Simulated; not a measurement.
All-electron atom: At in [Hg] 6p5.

Method: Dirac Kohn-Sham, LDA (Slater exchange, Perdew-Wang correlation), spin-unpolarised, spherical densities, finite nucleus; open shells are shared between the two j in proportion to 2j + 1; Fermi nuclear charge, rms radius 5.5391 fm; computed with a radial shooting solver on a logarithmic mesh with Libxc functionals.

Energy parts (Ry):
| part | energy |
|---|---|
| total | -45815.0209 |
| kinetic | 53996.4806 |
| electron-nucleus | -116520.7338 |
| Hartree | 17516.1449 |
| exchange-correlation | -806.9126 |

Orbitals (lengths in bohr, moments of r in powers of bohr; <r^-3> diverges for s and p1/2; r(max) is where P^2 peaks):
orbital,occ.,eigenvalue (Ry),<1/r>,<r>,r(max),<r^-3>,small-component weight
1s1/2,2,-7026.319,107.1,0.01530,0.009309,-,1.06e-01
2s1/2,2,-1272.820,26.65,0.06363,0.05460,-,2.46e-02
2p1/2,2,-1225.086,26.63,0.05198,0.03965,-,2.47e-02
2p3/2,4,-1034.212,20.80,0.06127,0.04772,26550,2.15e-02
3s1/2,2,-310.4756,9.757,0.1654,0.1537,-,8.33e-03
3p1/2,2,-288.6372,9.676,0.1560,0.1428,-,8.29e-03
3p3/2,4,-245.6184,8.145,0.1729,0.1591,6362,7.35e-03
3d3/2,4,-209.6649,8.050,0.1498,0.1230,1123,7.24e-03
3d5/2,6,-200.6098,7.717,0.1549,0.1274,901.2,7.00e-03
4s1/2,2,-73.04078,4.162,0.3634,0.3442,-,2.92e-03
4p1/2,2,-63.43047,4.056,0.3634,0.3409,-,2.83e-03
4p3/2,4,-52.66829,3.523,0.3986,0.3735,1600,2.46e-03
4d3/2,4,-36.98824,3.334,0.4002,0.3632,259.2,2.26e-03
4d5/2,6,-34.98063,3.217,0.4113,0.3730,202.9,2.17e-03
4f5/2,6,-14.52350,2.906,0.4150,0.3249,46.55,1.81e-03
4f7/2,8,-14.04583,2.862,0.4209,0.3294,43.96,1.78e-03
5s1/2,2,-13.65194,1.774,0.7890,0.7366,-,8.41e-04
5p1/2,2,-10.20130,1.656,0.8340,0.7666,-,7.52e-04
5p3/2,4,-7.99098,1.460,0.9206,0.8417,324.9,6.33e-04
5d3/2,4,-3.07560,1.197,1.103,0.9503,38.24,4.43e-04
5d5/2,6,-2.78621,1.153,1.141,0.9788,29.26,4.16e-04
6s1/2,2,-1.43284,0.6667,1.953,1.712,-,1.51e-04
6p1/2,1.66667,-0.66784,0.5458,2.367,1.973,-,1.01e-04
6p3/2,3.33333,-0.44567,0.4638,2.753,2.254,30.25,7.34e-05

The highest occupied level is 6p3/2 at -6.064 eV. Summed over all electrons, <r^2> = 76.49 bohr^2, which gives a Langevin (diamagnetic) susceptibility term of -60.6 x 10^-6 cm^3/mol. The density falls to 0.001 e/bohr^3 at r = 4.67 bohr.

Timing: the calculation behind this took 0.16 s of wall time on one thread (processor not recorded).
